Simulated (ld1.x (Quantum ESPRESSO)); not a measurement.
**Scattering properties, ultrasoft potential for zirconium (Zr)**

```
Element                 : Zr
Generator               : ld1.x (Quantum ESPRESSO) 7.5
Type                    : ultrasoft
Functional              : PBEsol
Relativity              : fully relativistic
Frozen core             : [Ar] 3d10
Valence charge          : 12
Reference configuration : 4s2 4p6 4d2 5s1 5p0 (charge +1)
Partial waves           : 4s (bound): rcut 1.75, rcutus 2.05 bohr; 5s (bound): rcut 1.75, rcutus 2.05 bohr; 4p (bound): rcut 1.90, rcutus 2.10 bohr; 5p (bound, empty): rcut 1.90, rcutus 2.10 bohr; 4d (bound): rcut 2.40, rcutus 3.20 bohr; 4d channel at 2.3 Ry: rcut 2.40, rcutus 3.20 bohr; 4f channel at 0.3 Ry: rcut 2.35, rcutus 3.20 bohr; 4f channel at 1.55 Ry: rcut 2.35, rcutus 3.20 bohr
Local potential         : all-electron potential smoothed inside 3.10 bohr (lloc = -1)
Core correction         : a·sin(br)/r model core inside 0.95 bohr
Augmentation charge     : PSQ, inside the norm-conserving radii
```

Open shells are filled in proportion to 2j + 1 (rel_dist='average').

The phase is arctan(r·u′/u) with u = r·R(r), unwrapped; energies in Ry, scanned from -6 to 5 Ry. A pole is an energy at which the radial function vanishes at the test radius. The pseudo phase is shifted by a multiple of π to meet the all-electron one at the reference energy, and phase errors are pseudo minus all-electron; the curves can meet again beyond the range given. Levels narrower than the energy grid can be missing from the lists of poles. n/a: not evaluated, since a narrow level or a reset projector energy made the automatic matching unsafe.

Task: For each channel, where are the poles, and over which energies does the pseudopotential scatter like the atom?

Result:

```tsv
channel	radius (bohr)	reference energy (Ry)	poles, all-electron	poles, pseudo	unbroken range about the reference energy with phases within 0.05 rad	phase error 1 Ry above the reference energy (rad)
s	3.51	-0.73	0.28	0.28	n/a	n/a
p1/2	3.51	-0.47	-2.95, 1.00	-2.95, 1.01	below 2.8	+0.001
p3/2	3.51	-0.46	-2.82, 1.08	-2.82, 1.09	below 2.9	+0.001
d3/2	3.51	-0.74	-0.55, 2.59	-0.55, 2.59	below 0.2	+0.056
d5/2	3.51	-0.73	-0.54, 2.61	-0.53, 2.61	below 0.1	+0.073
f5/2	3.51	0.30	1.48, 4.56	1.48	below 2.5	+0.000
f7/2	3.51	0.30	1.48, 4.56	1.48	below 2.5	+0.000
```

Phases in the d3/2 channel:

```
E (Ry)  all-electron  pseudo
 -6.00         1.449   1.452
 -5.48         1.443   1.446
 -4.96         1.435   1.439
 -4.44         1.427   1.431
 -3.92         1.416   1.421
 -3.40         1.402   1.408
 -2.88         1.384   1.391
 -2.36         1.358   1.367
 -1.84         1.314   1.326
 -1.32         1.208   1.226
 -0.80        -0.601  -0.592
 -0.28        -1.752  -1.731
  0.24        -2.010  -1.956
  0.76        -3.017  -2.800
  1.28        -4.325  -4.305
  1.80        -4.577  -4.577
  2.32        -4.677  -4.677
  2.84        -4.742  -4.744
  3.36        -4.802  -4.821
  3.88        -4.885  -5.109
  4.40        -5.074  -7.621
  4.92        -6.236  -7.802
```

Time and hardware: the calculation behind this took 8.9 s (wall time) on one thread (processor not recorded).
